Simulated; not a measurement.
Values are calculated unless marked as measured or tabulated.
Kinetic energies: the exact non-interacting value of the Kohn-Sham orbitals and orbital-free approximations, as 100 (|E| - |E exact|)/|E exact|, negative where the magnitude is too small. Species: N [He] 2s2 2p3; Ac2+ [Rn] 7s1; Si2+ [Ne] 3s2; Si4+ [Ne]; Au+ [Xe] 4f14 5d10. Code: a radial shooting solver on a logarithmic mesh with Libxc functionals. Model: non-relativistic Kohn-Sham, PBE, spin-polarised, spherical densities, point nucleus. Every spin shell is full or empty, so the densities are truly spherical. Functionals are evaluated on that one density, not self-consistently.

functional,N,Ac2+,Si2+,Si4+,Au+
exact (hartree),54.3823,23720.5,287.939,285.073,17864.5
Thomas-Fermi,-9.18,-4.45,-7.56,-7.50,-4.65
von Weizsacker,-19.01,-65.85,-36.43,-35.76,-64.44
TF + vW/9,-0.18,-0.65,-0.50,-0.36,-0.69
TF + vW/5,+7.02,+2.39,+5.15,+5.35,+2.47
Pearson,-3.19,-0.79,-1.73,-1.66,-0.85
PG1,+37.99,+11.91,+26.40,+27.11,+12.46
DePristo-Kress,-0.74,-0.19,+0.03,+0.23,-0.21
Ernzerhof,+1.26,-0.45,+0.20,+0.47,-0.48

Timing: 5 timed runs behind this took 0.16 to 0.46 s of wall time each (median 0.18 s), on one thread (processor not recorded).
